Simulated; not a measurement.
**Nudged elastic band run: CH₄N₂Si**

input.yaml

```yaml
crystal:
  periodic: [false, false, false]
  atoms:
    - { symbol: "N", position_ang: [0.864188, -1.273611, 2.339978] }
    - { symbol: C, position_ang: [0.83306, -0.776172, 1.269215] }
    - { symbol: "N", position_ang: [0.756979, -0.204573, 0.055601] }
    - { symbol: Si, position_ang: [-0.735923, 0.464881, -0.643328] }
    - { symbol: H, position_ang: [1.635076, -0.156886, -0.463652] }
    - { symbol: H, position_ang: [-1.259565, 1.588602, 0.193789] }
    - { symbol: H, position_ang: [-0.311999, 0.955192, -1.99078] }
    - { symbol: H, position_ang: [-1.781835, -0.597434, -0.760822] }
basis:
  gaussian: { orbitals: "6-31G*" }
hamiltonian:
  xc: pbe
neb:
  order_check: false
  images: 9
  f_tol: 0.03
  max_iterations: 60
  final_atoms:
    - { symbol: "N", position_ang: [1.27429007, -2.11081174, 1.32893698] }
    - { symbol: C, position_ang: [0.95915846, -1.03483685, 0.95769685] }
    - { symbol: "N", position_ang: [0.57024518, 0.17188021, 0.51275901] }
    - { symbol: Si, position_ang: [-0.71775096, 0.42909787, -0.68669499] }
    - { symbol: H, position_ang: [1.08451618, 0.96781258, 0.89313031] }
    - { symbol: H, position_ang: [-0.79313636, 1.91683532, -0.81618871] }
    - { symbol: H, position_ang: [-0.36645218, -0.20307738, -1.99625399] }
    - { symbol: H, position_ang: [-2.01088939, -0.13690101, -0.19338446] }
  initial_path:
    images:
      - { positions_ang: [[0.864188, -1.273611, 2.339978], [0.83306, -0.776172, 1.269215], [0.756979, -0.204573, 0.055601], [-0.735923, 0.464881, -0.643328], [1.635076, -0.156886, -0.463652], [-1.259565, 1.588602, 0.193789], [-0.311999, 0.955192, -1.99078], [-1.781835, -0.597434, -0.760822]] }
      - { positions_ang: [[0.89257026, -1.36232399, 2.20666182], [0.83740155, -0.79052376, 1.20367773], [0.73784697, -0.13531845, 0.06432768], [-0.75739839, 0.47805053, -0.65490778], [1.68748671, -0.12557746, -0.2362723], [-1.24850646, 1.64839389, 0.09775803], [-0.36427415, 0.86012229, -2.02043598], [-1.78514548, -0.57282405, -0.66080819]] }
      - { positions_ang: [[0.92095252, -1.45103699, 2.07334563], [0.8417431, -0.80487552, 1.13814046], [0.71871493, -0.06606389, 0.07305435], [-0.77887379, 0.49122005, -0.66648757], [1.73989742, -0.09426892, -0.0088926], [-1.23744793, 1.70818579, 0.00172706], [-0.41654929, 0.76505258, -2.05009195], [-1.78845597, -0.54821409, -0.56079438]] }
      - { positions_ang: [[0.94933479, -1.53974998, 1.94002945], [0.84608465, -0.81922729, 1.07260319], [0.6995829, 0.00319066, 0.08178103], [-0.80034918, 0.50438958, -0.67806735], [1.79230813, -0.06296038, 0.2184871], [-1.22638939, 1.76797768, -0.09430392], [-0.46882444, 0.66998287, -2.07974793], [-1.79176645, -0.52360414, -0.46078057]] }
      - { positions_ang: [[0.97771705, -1.62846298, 1.80671327], [0.8504262, -0.83357905, 1.00706592], [0.68045086, 0.07244522, 0.0905077], [-0.82182457, 0.5175591, -0.68964713], [1.84471884, -0.03165184, 0.44586681], [-1.21533085, 1.82776958, -0.19033489], [-0.52109959, 0.57491315, -2.10940391], [-1.79507694, -0.49899419, -0.36076676]] }
      - { positions_ang: [[1.00609931, -1.71717597, 1.67339708], [0.85476775, -0.84793081, 0.94152865], [0.66131883, 0.14169977, 0.09923438], [-0.84329997, 0.53072863, -0.70122692], [1.89712955, -0.0003433, 0.67324651], [-1.20427231, 1.88756147, -0.28636586], [-0.57337474, 0.47984344, -2.13905989], [-1.79838742, -0.47438423, -0.26075295]] }
      - { positions_ang: [[1.05973746, -1.79590313, 1.60450506], [0.87564589, -0.88531202, 0.94476229], [0.6431041, 0.14773586, 0.1819393], [-0.81819016, 0.51040248, -0.69832053], [1.73460688, 0.19328788, 0.71722327], [-1.12204512, 1.89341624, -0.39233043], [-0.53199023, 0.34325928, -2.11049871], [-1.84088782, -0.40688759, -0.24727926]] }
      - { positions_ang: [[1.11337561, -1.87463028, 1.53561304], [0.89652403, -0.92269323, 0.94799593], [0.62488937, 0.15377195, 0.26464423], [-0.79308036, 0.49007632, -0.69541415], [1.57208421, 0.38691905, 0.76120003], [-1.03981793, 1.89927101, -0.498295], [-0.49060571, 0.20667511, -2.08193753], [-1.88338821, -0.33939094, -0.23380556]] }
      - { positions_ang: [[1.16701377, -1.95335743, 1.46672102], [0.91740217, -0.96007443, 0.95122957], [0.60667464, 0.15980804, 0.34734916], [-0.76797056, 0.46975017, -0.69250776], [1.40956153, 0.58055023, 0.80517679], [-0.95759074, 1.90512578, -0.60425957], [-0.4492212, 0.07009095, -2.05337635], [-1.92588861, -0.2718943, -0.22033186]] }
      - { positions_ang: [[1.22065192, -2.03208458, 1.397829], [0.93828032, -0.99745564, 0.95446321], [0.58845991, 0.16584412, 0.43005408], [-0.74286076, 0.44942402, -0.68960137], [1.24703886, 0.7741814, 0.84915355], [-0.87536355, 1.91098055, -0.71022414], [-0.40783669, -0.06649322, -2.02481517], [-1.968389, -0.20439766, -0.20685816]] }
      - { positions_ang: [[1.27429007, -2.11081174, 1.32893698], [0.95915846, -1.03483685, 0.95769685], [0.57024518, 0.17188021, 0.51275901], [-0.71775096, 0.42909787, -0.68669499], [1.08451618, 0.96781258, 0.89313031], [-0.79313636, 1.91683532, -0.81618871], [-0.36645218, -0.20307738, -1.99625399], [-2.01088939, -0.13690101, -0.19338446]] }
```

Launched with:

```bash
$ dft run input.yaml --threads 1 --pin off --max-ram 2048MiB --backend cpu --events-out ev --progress --plain --runs-dir out
```

Output, in part (warnings, iteration lines, the closing report on the highest movable image, with atoms numbered from 0):

```
NEB end point (image 0): max|allowed force component| = 9.272e-3 eV/Å (the criterion of neb.relax_end_points is 1.000e-2)
NEB end point (image 10): max|allowed force component| = 3.340e-3 eV/Å (the criterion of neb.relax_end_points is 1.000e-2)
NEB iter   1: max|band force component| = 5.357e0 eV/Å  barrier→ = 3.2292 eV  barrier← = 3.2292 eV  Δτ_max = 0.1300 Å  (283 SCF iters)
NEB iter   2: max|band force component| = 3.600e0 eV/Å  barrier→ = 2.2502 eV  barrier← = 2.2502 eV  Δτ_max = 0.2000 Å  (261 SCF iters)
NEB iter   3: max|band force component| = 4.345e0 eV/Å  barrier→ = 1.2193 eV  barrier← = 1.2193 eV  Δτ_max = 0.1003 Å  (288 SCF iters)
NEB iter   4: max|band force component| = 1.574e0 eV/Å  barrier→ = 0.6499 eV  barrier← = 0.6499 eV  Δτ_max = 0.2000 Å  (256 SCF iters)
NEB iter   5: max|band force component| = 2.991e0 eV/Å  barrier→ = 0.2965 eV  barrier← = 0.2965 eV  Δτ_max = 0.1009 Å  (251 SCF iters)
NEB iter   6: max|band force component| = 9.371e-1 eV/Å  barrier→ = 0.1329 eV  barrier← = 0.1328 eV  Δτ_max = 0.1995 Å  (254 SCF iters)
NEB iter   7: max|band force component| = 1.498e0 eV/Å  barrier→ = 0.2102 eV  barrier← = 0.2102 eV  Δτ_max = 0.1021 Å  (259 SCF iters)
NEB iter   8: max|band force component| = 3.046e-1 eV/Å  barrier→ = 0.0532 eV  barrier← = 0.0532 eV  CI = image 6  Δτ_max = 0.1341 Å  (252 SCF iters)
NEB iter   9: max|band force component| = 2.412e-1 eV/Å  barrier→ = 0.0340 eV  barrier← = 0.0339 eV  CI = image 6  Δτ_max = 0.0727 Å  (247 SCF iters)
NEB iter  10: max|band force component| = 1.403e-1 eV/Å  barrier→ = 0.0309 eV  barrier← = 0.0309 eV  CI = image 5  Δτ_max = 0.0346 Å  (249 SCF iters)
NEB iter  11: max|band force component| = 7.393e-2 eV/Å  barrier→ = 0.0270 eV  barrier← = 0.0270 eV  CI = image 5  Δτ_max = 0.0257 Å  (249 SCF iters)
NEB iter  12: max|band force component| = 5.747e-2 eV/Å  barrier→ = 0.0264 eV  barrier← = 0.0263 eV  CI = image 5  Δτ_max = 0.0432 Å  (227 SCF iters)
NEB iter  13: max|band force component| = 7.759e-2 eV/Å  barrier→ = 0.0258 eV  barrier← = 0.0258 eV  CI = image 5  Δτ_max = 0.0167 Å  (243 SCF iters)
NEB iter  14: max|band force component| = 3.004e-2 eV/Å  barrier→ = 0.0257 eV  barrier← = 0.0257 eV  CI = image 5  Δτ_max = 0.0215 Å  (236 SCF iters)
NEB iter  15: max|band force component| = 6.613e-2 eV/Å  barrier→ = 0.0257 eV  barrier← = 0.0257 eV  CI = image 5  Δτ_max = 0.0108 Å  (218 SCF iters)
NEB iter  16: max|band force component| = 1.584e-2 eV/Å  barrier→ = 0.0257 eV  barrier← = 0.0256 eV  CI = image 5  Δτ_max = 0.0000 Å  (421 SCF iters)
Total energy: -11949.59056982 eV, -439.1393537173 hartree
Atom 0 at     0.879416    -1.955522     1.796357 Å, force     0.000498     0.002517     0.001233 eV/Å
Atom 1 at     0.828704    -1.025980     1.069787 Å, force     0.001123    -0.004692    -0.001531 eV/Å
Atom 2 at     0.750615     0.027112     0.237861 Å, force    -0.001595     0.003992    -0.001786 eV/Å
Atom 3 at    -0.723342     0.506641    -0.636921 Å, force     0.007260     0.003560     0.003636 eV/Å
Atom 4 at     1.619418     0.556204     0.135191 Å, force    -0.004782    -0.002516     0.000080 eV/Å
Atom 5 at    -1.118825     1.898744    -0.248713 Å, force    -0.000795    -0.000500    -0.000069 eV/Å
Atom 6 at    -0.473835     0.477796    -2.114042 Å, force    -0.001154    -0.001811     0.000317 eV/Å
Atom 7 at    -1.762171    -0.484995    -0.239518 Å, force    -0.000555    -0.000550    -0.001880 eV/Å
Dipole moment:    -0.031932     0.744028    -0.578852 e Å
```

It converged. A vibrational analysis at the climbing image gives one clearly imaginary mode, 93i cm⁻¹: a first-order saddle point.

Final band:

| image | path coordinate (Å) | energy (eV) |
| --- | --- | --- |
| 0 | 0.00 | 0.000 |
| 1 | 0.33 | 0.001 |
| 2 | 0.66 | 0.006 |
| 3 | 0.99 | 0.014 |
| 4 | 1.32 | 0.022 |
| 5 | 1.66 | 0.026 |
| 6 | 1.98 | 0.022 |
| 7 | 2.31 | 0.014 |
| 8 | 2.64 | 0.006 |
| 9 | 2.96 | 0.001 |
| 10 | 3.29 | 0.000 |

Run time: 3.7 min on 1 thread of Arm Neoverse V2 (shared host), peak memory 0.11 GiB.
